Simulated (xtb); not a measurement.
xtb input (GFN2-xTB):

```bash
xtb mol.xyz --gfn 2 --ohess tight --chrg -1 --uhf 1
```
mol.xyz:
```
2

In     0.51189962     0.20153871    -0.81235429
H     -0.51502260    -0.15822254     0.78875240
```

Output:

```
-----------------------------------------------------------
     |                   =====================                   |
     |                           x T B                           |
     |                   =====================                   |
     |                         S. Grimme                         |
     |          Mulliken Center for Theoretical Chemistry        |
     |                    University of Bonn                     |
      -----------------------------------------------------------

   xtb is free software: you can redistribute it and/or modify it under
   the terms of the GNU Lesser General Public License as published by
   the Free Software Foundation, either version 3 of the License, or
   (at your option) any later version.

   xtb is distributed in the hope that it will be useful,
   but WITHOUT ANY WARRANTY; without even the implied warranty of
   MERCHANTABILITY or FITNESS FOR A PARTICULAR PURPOSE.  See the
   GNU Lesser General Public License for more details.

   Cite this work as:
   * C. Bannwarth, E. Caldeweyher, S. Ehlert, A. Hansen, P. Pracht,
     J. Seibert, S. Spicher, S. Grimme, WIREs Comput. Mol. Sci., 2020, 11,
     e01493. DOI: 10.1002/wcms.1493

   for GFN2-xTB:
   * C. Bannwarth, S. Ehlert and S. Grimme., J. Chem. Theory Comput., 2019,
     15, 1652-1671. DOI: 10.1021/acs.jctc.8b01176
   for GFN1-xTB:
   * S. Grimme, C. Bannwarth, P. Shushkov, J. Chem. Theory Comput., 2017,
     13, 1989-2009. DOI: 10.1021/acs.jctc.7b00118
   for GFN0-xTB:
   * P. Pracht, E. Caldeweyher, S. Ehlert, S. Grimme, ChemRxiv, 2019, preprint.
     DOI: 10.26434/chemrxiv.8326202.v1
   for GFN-FF:
   * S. Spicher and S. Grimme, Angew. Chem. Int. Ed., 2020, 59, 15665-15673.
     DOI: 10.1002/anie.202004239

   for ALPB and GBSA implicit solvation:
   * S. Ehlert, M. Stahn, S. Spicher, S. Grimme, J. Chem. Theory Comput.,
     2021, 17, 4250-4261. DOI: 10.1021/acs.jctc.1c00471

   for ddCOSMO and CPCM-X implicit solvation:
   * M. Stahn, S. Ehlert, S. Grimme, J. Phys. Chem. A,
     2023, XX, XXXX-XXXX. DOI: 10.1021/acs.jpca.3c04382

   for DFT-D4:
   * E. Caldeweyher, C. Bannwarth and S. Grimme, J. Chem. Phys., 2017,
     147, 034112. DOI: 10.1063/1.4993215
   * E. Caldeweyher, S. Ehlert, A. Hansen, H. Neugebauer, S. Spicher,
     C. Bannwarth and S. Grimme, J. Chem. Phys., 2019, 150, 154122.
     DOI: 10.1063/1.5090222
   * E. Caldeweyher, J.-M. Mewes, S. Ehlert and S. Grimme, Phys. Chem. Chem. Phys.
     2020, 22, 8499-8512. DOI: 10.1039/D0CP00502A

   for sTDA-xTB:
   * S. Grimme and C. Bannwarth, J. Chem. Phys., 2016, 145, 054103.
     DOI: 10.1063/1.4959605

   in the mass-spec context:
   * V. Asgeirsson, C. Bauer and S. Grimme, Chem. Sci., 2017, 8, 4879.
[...]
largest (>0.10) Wiberg bond orders for each atom

 ---------------------------------------------------------------------------
     #   Z sym  total        # sym  WBO       # sym  WBO       # sym  WBO
 ---------------------------------------------------------------------------
     1  49 In   0.949 --     2 H    0.949
     2   1 H    0.949 --     1 In   0.949
 ---------------------------------------------------------------------------

Topologies differ in total number of bonds
Writing topology from bond orders to xtbtopo.mol

molecular dipole:
                 x           y           z       tot (Debye)
 q only:       -0.489      -0.213       0.789
   full:       -0.642      -0.267       1.027       3.152
molecular quadrupole (traceless):
                xx          xy          yy          xz          yz          zz
 q only:        0.251      -0.451       1.280       1.892       0.712      -1.530
  q+dip:        0.297      -0.534       1.502       2.221       0.843      -1.799
   full:        0.499      -0.916       2.662       3.925       1.440      -3.161

           -------------------------------------------------
          |                Geometry Summary                 |
           -------------------------------------------------

      molecular mass/u    :      115.8260274
   center of mass at/Å    :        0.4644960       0.1849287      -0.7384503
  moments of inertia/u·Å² :       -0.1397148E-15   0.3195234E+01   0.3195234E+01
Molecule has the following symmetry elements: (Cinf) (sigma)
It seems to be the Cinfv point group
rotational constants/cm⁻¹ :       -0.1206575E+18   0.5275867E+01   0.5275867E+01

           -------------------------------------------------
          |               Frequency Printout                |
           -------------------------------------------------
 vibrational frequencies (cm⁻¹)
eigval :        0.00     0.00     0.00     0.00     0.00   906.69
 reduced masses (amu)
   1:113.83   2:113.83   3:113.83   4:  2.00   5:  2.00   6:  2.00
 IR intensities (km·mol⁻¹)
   1:  8.42   2:  8.42   3:  8.42   4: 16.93   5: 16.93   6:******
 Raman intensities (Ä⁴*amu⁻¹)
   1:  0.00   2:  0.00   3:  0.00   4:  0.00   5:  0.00   6:  0.00
 output can be read by thermo (or use thermo option).
 writing <g98.out> molden fake output.
 recommended (thermochemical) frequency scaling factor: 1.0
           -------------------------------------------------
          |             Thermodynamic Functions             |
           -------------------------------------------------

cin symmetry found (for desy threshold:  0.10E+00) used in thermo

          ...................................................
          :                      SETUP                      :
          :.................................................:
          :  # frequencies                           1      :
          :  # imaginary freq.                       0      :
          :  linear?                              true      :
          :  only rotor calc.                    false      :
          :  symmetry                              cin      :
          :  rotational number                       1      :
          :  scaling factor                  1.0000000      :
          :  rotor cutoff                   50.0000000 cm⁻¹ :
          :  imag. cutoff                  -20.0000000 cm⁻¹ :
          :.................................................:

    mode    ω/cm⁻¹     T·S(HO)/kcal·mol⁻¹    T·S(FR)/kcal·mol⁻¹   T·S(vib)
   ------------------------------------------------------------------------
   ------------------------------------------------------------------------

   temp. (K)  partition function   enthalpy   heat capacity  entropy
                                   cal/mol     cal/K/mol   cal/K/mol   J/K/mol
 298.15  VIB   1.01                   33.036      0.491      0.136
         ROT   39.3                  592.502      1.987      9.282
         INT   39.8                  625.538      2.478      9.418
         TR   0.121E+28             1481.254      4.968     40.138
         TOT                        2106.7915     7.4464    49.5555   207.3402

       T/K    H(0)-H(T)+PV         H(T)/Eh          T*S/Eh         G(T)/Eh
   ------------------------------------------------------------------------
    298.15    0.335739E-02    0.542299E-02    0.235454E-01   -0.181224E-01
   ------------------------------------------------------------------------

         :::::::::::::::::::::::::::::::::::::::::::::::::::::
         ::                  THERMODYNAMIC                  ::
         :::::::::::::::::::::::::::::::::::::::::::::::::::::
         :: total free energy          -1.826004568319 Eh   ::
         ::.................................................::
         :: total energy               -1.807882133822 Eh   ::
         :: zero point energy           0.002065600403 Eh   ::
         :: G(RRHO) w/o ZPVE           -0.020188034900 Eh   ::
         :: G(RRHO) contrib.           -0.018122434497 Eh   ::
         :::::::::::::::::::::::::::::::::::::::::::::::::::::

optimized geometry written to: xtbopt.xyz

           -------------------------------------------------
          | TOTAL ENERGY               -1.807882133822 Eh   |
          | TOTAL ENTHALPY             -1.802459147397 Eh   |
          | TOTAL FREE ENERGY          -1.826004568319 Eh   |
          | GRADIENT NORM               0.000009078444 Eh/α |
          | HOMO-LUMO GAP               0.000000000000 eV   |
           -------------------------------------------------

------------------------------------------------------------------------
Note: The following floating-point exceptions are signalling: IEEE_DENORMAL
normal termination of xtb
------------------------------------------------------------------------
 total:
 SCF:
 ANC optimizer:
 analytical hessian:
```
